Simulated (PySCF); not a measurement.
Computed with TPSSh-D3(BJ)/def2-TZVP // PBE-D3(BJ)/def2-SVP run with PySCF. Gas-phase values, no solvent. 

Reference species: [Zn(CH3)(Cl)] (neutral, multiplicity 1).

| Item | Result |
|---|---|
| charge on the central atom (Mulliken) | 0.45 e |
| charge on the central atom (meta-Löwdin) | 1.11 e |
| coordination number | 2 |
| mean distance from the central atom to its bonded neighbours | 2.027 Å |

Changed species: [Zn(CH3)(Br)] (Y = Br; the reference has Y = Cl).

**Question.** What does the change do to the charge on the central atom (Mulliken), charge on the central atom (meta-Löwdin), coordination number and mean distance from the central atom to its bonded neighbours?

**Answer.** the charge on the central atom (Mulliken) falls by 0.03 e, to 0.42 e; the charge on the central atom (meta-Löwdin) drops by 0.02 e, to 1.09 e; the coordination number hardly moves; the mean distance from the central atom to its bonded neighbours increases by 0.070 Å, to 2.097 Å.
